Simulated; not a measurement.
All-electron atom: Es52+ in [Kr] 4d10 4f1. Method: scalar-relativistic Kohn-Sham, PBE, spin-polarised, spherical densities, finite nucleus; open shells are filled with parallel spins first (spin-orbit coupling, left out, can overturn this in heavy ions); Fermi nuclear charge, rms radius 5.85 fm (estimated from 0.836 A^(1/3) + 0.57 fm); computed with a radial shooting solver on a logarithmic mesh with Libxc functionals.

Radial electron density D(r) = 4 pi r^2 rho(r):

r (bohr),D(r) (e/bohr),spin D(r)
0.00189,66.27,-0.000161
0.002403,83.29,-0.000198
0.00303,101.1,-0.000234
0.003852,119.4,-0.000271
0.004897,134.9,-0.000304
0.006225,144.7,-0.000340
0.007851,146.4,-0.000399
0.009981,140.4,-0.000534
0.01269,131.0,-0.000820
0.01613,127.7,-0.00132
0.0205,139.8,-0.00197
0.02586,166.4,-0.00233
0.03287,193.4,-0.00111
0.04179,196.9,0.00561
0.05312,174.5,0.0309
0.067,158.4,0.112
0.08517,173.4,0.361
0.1083,186.2,0.974
0.1376,146.1,2.12
0.175,91.91,3.58
0.2207,88.25,4.44
0.2805,94.28,3.83
0.3566,57.34,2.07
0.4533,16.39,0.622
0.5717,2.128,0.0974
0.7268,0.09166,0.00576
0.9239,0.001083,0.000103

D(r) has 4 maxima, at r = 0.00736, 0.0380, 0.104, 0.261 bohr, and minima at 0.0154, 0.0675, 0.197 bohr, inside which lie 1.82, 10.83, 29.17 electrons.

The calculation behind this needed 0.22 s (wall time) on one thread (processor not recorded).
